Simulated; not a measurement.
Cl2Ni, triplet, at a GFN2-xTB geometry (such geometries of metal compounds can be far from the true shape); PBE0/6-31G run with an electronic-structure code.

A correct input:

The program was given this input:
Input:
```yaml
crystal:
  periodic: [false, false, false]
  atoms:
    - {symbol: Ni, position_ang: [0.00000000, 0.00000000, 0.00000000]}
    - {symbol: Cl, position_ang: [0.00000000, 0.00000000, 1.93482584]}
    - {symbol: Cl, position_ang: [-0.00000000, -0.00000000, -1.93482584]}
basis:
  gaussian:
    orbitals: 6-31G
hamiltonian:
  xc: pbe0
magnetization: {spin_polarized: true, initial_magnetization: 2}
```

It converges to -2427.94216 Eh.

Edit:
```diff
   xc: pbe0
-magnetization: {spin_polarized: true, initial_magnetization: 2}
+magnetization: {spin_polarized: true, initial_magnetization: 3}
```

What happens when this is run?

initial_magnetization was given the multiplicity, not the unpaired electrons. The program stops before any SCF cycle: `Error: a molecule whose nuclei and cores have a total charge of 62 cannot have a net charge of 0 together with 3 unpaired electrons`.

Edit:
Input:
```diff
   gaussian:
-    orbitals: 6-31G
+  orbitals: 6-31G
 hamiltonian:
```

What does the program do after this edit?

The block under gaussian lost its indent. The program stops before any SCF cycle: `Error: YAML parse error: error: line 8 column 11: 'gaussian:' is empty; name the basis at 'orbitals', or remove the key`.

Edit:
```diff
 magnetization: {spin_polarized: true, initial_magnetization: 2}
+total_charge: 0.5
```

What happens when this is run?

The charge isn't a whole number. The program stops before any SCF cycle: `Error: invalid value for 'total_charge': a molecule in open space takes a whole number`.
